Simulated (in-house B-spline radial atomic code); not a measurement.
# Ionising the lawrencium ion Lr⁴⁷⁺ with different functionals

Computed with a radial B-spline atomic code at the basis-set limit: scalar-relativistic (spin-free X2C) Hamiltonian, Fermi nucleus of rms radius 5.94651 fm, spin-polarised at highest spin, spherical fractional occupations for the functionals. The ionisation energy is the difference of two self-consistent energies, [Kr] 4d10 4f10 → [Kr] 4d10 4f9, without Breit or QED terms; ε is the level of the shell that loses the electron (its least bound occupied spin orbital). There is no spin-orbit coupling in this Hamiltonian.

Hybrids are left out here: with spherical fractional occupations of an open shell their exact exchange keeps a self-interaction that integer-occupation calculations don't have.

```csv
method,rung,ΔSCF (eV),-ε(4f) (eV)
OLYP,GGA,2501.3,2460.5
PW91,GGA,2497.4,2456.6
BLYP,GGA,2496.6,2455.8
M06-L,meta-GGA,2497.2,2456.9
TPSS,meta-GGA,2496.1,2455.4
```

How do they compare with the NIST value?

NIST lists 2380 eV ± 120 (tabulated theory, ground level to ground level). Errors run from +116.1 to +121.3 eV; all lie within about twice that uncertainty, so the table can't rank the methods.

Cost: 5 timed runs behind this took 0.18 to 2.2 s of wall time each (median 0.26 s), on one thread (processor not recorded).
